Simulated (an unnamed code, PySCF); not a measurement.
Si(H)(I)(Me)2 (C2H7ISi), SMILES C[SiH](C)I. Atoms are numbered in the order given.

```xyz
11

Si     1.3186    -0.4269     0.0000
C      2.0594     0.3087    -1.5589
C      2.0594     0.3087     1.5589
I     -1.1276     0.0463     0.0000
H      1.4481    -1.9106     0.0000
H      3.1420     0.0986    -1.5958
H      1.9155     1.4001    -1.5792
H      1.5916    -0.1184    -2.4587
H      1.5916    -0.1184     2.4587
H      1.9155     1.4001     1.5792
H      3.1420     0.0986     1.5958
```

Geometry optimised at B3LYP-D3(BJ)/def2-SVP. The def2 effective core potentials stand for the cores of I; spin–orbit coupling is left out.

Two levels are set side by side: PBE-D3(BJ)/def2-SVP (unnamed code) and B3LYP-D3(BJ)/def2-SVP (unnamed code). Each level has its own optimised geometry; the coordinates shown are those of the second. Frequencies come from the Hessian of PySCF at each geometry. Differences are taken from unrounded values.

```
quantity                            B3LYP-D3(BJ)
----------------------------------  ------------
mean bond length (Å)                       1.434
bond Si1–C2 (Å)                            1.876
bond Si1–C3 (Å)                            1.876
bond Si1–I4 (Å)                            2.492
bond Si1–H5 (Å)                            1.489
bond C2–H6 (Å)                             1.103
bond C2–H7 (Å)                             1.101
bond C2–H8 (Å)                             1.100
bond C3–H9 (Å)                             1.100
bond C3–H10 (Å)                            1.101
bond C3–H11 (Å)                            1.103
highest harmonic wavenumber (cm⁻¹)          3139
mean harmonic wavenumber (cm⁻¹)             1347
zero-point energy (kcal/mol)               52.01
```

Problem. What does PBE-D3(BJ) give, and how far is it from B3LYP-D3(BJ)? (Estimate from the structure and the level; the computed values follow.)

Solution. 
```tsv
quantity	PBE-D3(BJ)	PBE-D3(BJ) minus B3LYP-D3(BJ)
mean bond length (Å)	1.441	0.007
bond Si1–C2 (Å)	1.882	0.006
bond Si1–C3 (Å)	1.882	0.006
bond Si1–I4 (Å)	2.490	-0.002
bond Si1–H5 (Å)	1.504	0.015
bond C2–H6 (Å)	1.110	0.007
bond C2–H7 (Å)	1.108	0.007
bond C2–H8 (Å)	1.108	0.007
bond C3–H9 (Å)	1.108	0.007
bond C3–H10 (Å)	1.108	0.007
bond C3–H11 (Å)	1.110	0.007
highest harmonic wavenumber (cm⁻¹)	3092	-47
mean harmonic wavenumber (cm⁻¹)	1313	-34
zero-point energy (kcal/mol)	50.69	-1.32
```

GGA bonds tend to be longer and softer than those of functionals with exact exchange. Differences between two approximate levels are no errors against the true value.
